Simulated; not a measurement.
Reaction (redistribution): `C[SiH](Cl)N[SiH2]Cl` + `BOC[SiH3]` → `[SiH3]CO[SiH2]Cl` + `BN[SiH](C)Cl`

Isolated molecules relaxed with PBE0-D4/def2-TZVP; ΔE leaves out vibrations. CCSD(T)/CBS is the MP2 limit (def2-TZVPP, def2-QZVPP) plus CCSD(T) − MP2 in def2-TZVPP, frozen cores. One conformer a species, not always the lowest.

```csv
species,CCSD(T)/CBS(def2) energy (Eh)
`C[SiH](Cl)N[SiH2]Cl`,-1594.86799
`BOC[SiH3]`,-431.31867
`[SiH3]CO[SiH2]Cl`,-1155.44476
`BN[SiH](C)Cl`,-870.74990
```

Q: Work out ΔE.

A: ΔE = (-1155.44476) + (-870.74990) − (-1594.86799) − (-431.31867) = -0.00800 Eh = -5.0 kcal/mol.

Largest T1 diagnostic among the species: 0.014.

In def2-TZVPP, CCSD(T) changes the Hartree–Fock value by +1.3 kcal/mol (the triples alone add +0.2 kcal/mol) and MP2 changes it by +1.2 kcal/mol. The D4 term adds +1.0 kcal/mol with B3LYP and +0.6 kcal/mol with PBE0; it sums over pairs of atoms, weighted by their polarisabilities, and B3LYP, whose exchange is more repulsive, gets the larger term.

B3LYP here is the variant with VWN-RPA as its local correlation; programs differ in this.

Wall times of runs on species here: CCSD(T)/def2-TZVPP single point (4 runs), 6 s to 7.7 min each. They ran on 2 to 4 threads of AMD EPYC 7R13 or Arm Neoverse V1, plus one NVIDIA H100 GPU for one of the runs. Shared hosts and GPUs; development build.
